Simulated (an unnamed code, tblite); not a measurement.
Species of one formula, C₈H₁₆F₄O₂Ti (singlet), each relaxed with PBE-D4/def2-SVP in the unnamed code.

The xTB rows come from tblite. Correlated methods freeze 19 core orbitals; core or outer-core shells of Ti are correlated, in sets that lack core-valence functions. Single mean-field runs in def2-TZVP are fitted with def2-universal-jkfit.

Other spin states weren't relaxed.

A:

Cartesian coordinates in Å:
```
C 2.510 1.159 -1.323
C 3.110 1.324 -2.719
C 2.176 0.470 -3.589
C 1.914 -0.721 -2.677
C -2.463 0.592 1.510
C -3.473 0.103 2.545
C -2.589 -0.701 3.509
C -1.635 -1.406 2.552
F -0.626 1.071 -0.386
F 0.542 -1.978 1.031
F 1.450 0.451 1.082
F -0.417 -1.397 -1.303
O 1.852 -0.148 -1.342
O -1.448 -0.454 1.463
Ti 0.232 -0.457 0.104
H 3.245 1.162 -0.497
H 1.728 1.914 -1.103
H 3.153 2.386 -3.027
H 4.144 0.919 -2.752
H 1.228 1.010 -3.792
H 2.622 0.175 -4.558
H 0.958 -1.249 -2.844
H 2.752 -1.453 -2.701
H -2.867 0.723 0.490
H -1.966 1.538 1.809
H -4.010 0.940 3.031
H -4.228 -0.558 2.071
H -2.029 -0.021 4.184
H -3.156 -1.415 4.138
H -0.639 -1.644 2.964
H -2.071 -2.336 2.129
```

B:

| atom | x (Å) | y (Å) | z (Å) |
| --- | --- | --- | --- |
| C1 | -1.515 | -0.039 | 1.701 |
| C2 | -1.394 | -0.104 | 3.222 |
| C3 | -0.715 | 1.236 | 3.543 |
| C4 | 0.287 | 1.365 | 2.399 |
| C5 | 1.633 | -0.969 | -1.259 |
| C6 | 1.656 | -2.142 | -2.236 |
| C7 | 0.762 | -1.625 | -3.372 |
| C8 | -0.338 | -0.899 | -2.604 |
| F9 | -0.020 | 2.239 | -2.446 |
| F10 | -0.630 | 3.254 | 0.038 |
| F11 | 1.528 | 1.651 | -0.254 |
| F12 | -1.843 | 0.974 | -0.899 |
| O13 | -0.363 | 0.728 | 1.269 |
| O14 | 0.324 | -0.370 | -1.427 |
| Ti15 | -0.206 | 1.733 | -0.761 |
| H16 | -1.476 | -1.025 | 1.196 |
| H17 | -2.433 | 0.484 | 1.365 |
| H18 | -2.375 | -0.232 | 3.719 |
| H19 | -0.744 | -0.950 | 3.530 |
| H20 | -1.453 | 2.063 | 3.497 |
| H21 | -0.232 | 1.262 | 4.539 |
| H22 | 0.519 | 2.408 | 2.115 |
| H23 | 1.239 | 0.830 | 2.607 |
| H24 | 1.743 | -1.256 | -0.195 |
| H25 | 2.402 | -0.203 | -1.489 |
| H26 | 2.683 | -2.399 | -2.563 |
| H27 | 1.210 | -3.048 | -1.774 |
| H28 | 1.322 | -0.906 | -4.006 |
| H29 | 0.369 | -2.426 | -4.028 |
| H30 | -0.790 | -0.050 | -3.151 |
| H31 | -1.150 | -1.585 | -2.276 |

Estimate their order by electronic energy at PBE0-D4/def2-TZVP, counted from the lowest.

B (0.0) < A (41.8), in kJ/mol.

Do the other levels pick the same lowest one?

All that were run do. Energies above each level's lowest (kJ/mol):

| level | A | B |
| --- | --- | --- |
| GFN1-xTB | 29.5 | 0.0 |
| GFN2-xTB | 29.3 | 0.0 |
| HF/STO-3G | 61.7 | 0.0 |
| HF/def2-SVP | 41.3 | 0.0 |
| HF/def2-TZVP | 39.2 | 0.0 |
| PBE-D4/def2-SVP | 43.7 | 0.0 |
| PBE-D4/def2-TZVP | 40.1 | 0.0 |
| r2SCAN-D4/def2-TZVP | 37.3 | 0.0 |
| PBE0-D4/def2-SVP | 44.4 | 0.0 |
| PBE0-D4/def2-TZVP | 41.8 | 0.0 |
| MP2/def2-SVP | 51.3 | 0.0 |
| MP2/def2-TZVP | 43.5 | 0.0 |
| CCSD/def2-SVP | 48.3 | 0.0 |
| CCSD(T)/def2-SVP | 48.3 | 0.0 |
Point groups (tolerance 0.1 Å): A not assigned, B C2. A and B have the same bonds, so they are conformers or stereoisomers.

Timing: 22 timed runs behind this (inputs of 31 atoms), on 1 to 2 threads of AMD EPYC 7R13, plus one NVIDIA H100 GPU for 18 of the runs. For example: r2SCAN-D4/def2-TZVP single point in the unnamed code (2 runs), 6.5 to 8 s each on one NVIDIA H100 GPU, with 2 threads; PBE-D4/def2-TZVP single point in the unnamed code (2 runs), 7 to 8 s each on one NVIDIA H100 GPU, with 2 threads; MP2/def2-TZVP single point in the unnamed code (2 runs), 7 to 11 s each on one NVIDIA H100 GPU, with 2 threads; PBE0-D4/def2-SVP single point in the unnamed code (2 runs), 5.5 to 14 s each on one NVIDIA H100 GPU, with 2 threads; CCSD(T)/def2-SVP single point in the unnamed code (2 runs), 35 to 48 s each on one NVIDIA H100 GPU, with 2 threads. The hosts and some GPUs were shared, so the times are rough. The unnamed code was a development build.
